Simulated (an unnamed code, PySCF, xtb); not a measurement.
Reaction R1 + R2 → P1, each structure at its B3LYP-D3(BJ)/def2-TZVP stationary point, reached from a drawn start (curvature not checked).
P1, ClH9O4 (SMILES O.O.O.[Cl-].[OH3+]) (charge 0, multiplicity 1):
```xyz
14

O      0.01917    -0.01368    -1.44865
H      0.96827    -0.03710    -1.03312
H     -0.42089     0.79802    -0.99704
H     -0.45623    -0.83032    -1.03592
O      2.14555    -0.13116    -0.08183
H      1.66408    -0.14954     0.78942
H      2.78808     0.58445    -0.03147
O     -0.84194     1.86554     0.02667
H     -0.62844     1.37934     0.87172
H     -1.73386     2.21654     0.11204
O     -0.96379    -1.90373    -0.07593
H     -0.71760    -1.49020     0.79646
H     -1.88113    -2.18759    -0.01390
Cl     0.05883    -0.10056     2.12176
```
R1, ClH7O3 (SMILES Cl.O.O.O) (charge 0, multiplicity 1, Z-matrix in Å and degrees):
```
O
H 1 0.9622
H 1 0.9852 2 106.52
O 3 1.7504 1 167.95 2 -117.51
H 4 0.9627 3 119.76 1 -121.17
H 4 0.9752 5 105.86 3 -118.77
H 1 1.6832 2 117.85 3 -116.86
O 7 0.9941 1 170.10 2 123.36
H 8 0.9633 7 107.01 1 111.72
H 8 1.5279 9 112.65 7 116.39
Cl 10 1.3710 7 147.33 8 179.51
```
R2, H2O (SMILES O) (charge 0, multiplicity 1):
```json
[
 {"atom": "O", "x (Å)": "0.0000", "y (Å)": "0.0000", "z (Å)": "0.3896"},
 {"atom": "H", "x (Å)": "0.0000", "y (Å)": "0.7650", "z (Å)": "-0.1949"},
 {"atom": "H", "x (Å)": "0.0000", "y (Å)": "-0.7650", "z (Å)": "-0.1949"}
]
```

P less R. No zero-point or thermal terms. One arrangement of each flexible species, with no search for the lowest. No counterpoise correction.

The values were computed with the unnamed code with Gaussian orbitals; PySCF for the D3/D4 terms; xtb for the GFN methods. Each number belongs to the level named beside it.

**Question.** One of these levels gives -0.525 eV for the reaction energy. Which?
A) PBE/def2-TZVPPD
B) HF/aug-cc-pV(T+d)Z
C) BLYP-D4/def2-TZVPPD
D) GFN1-xTB

**Answer.** C, BLYP-D4/def2-TZVPPD. The others give -0.389 (GFN1-xTB), -0.121 (HF/aug-cc-pV(T+d)Z), -0.568 (PBE/def2-TZVPPD)
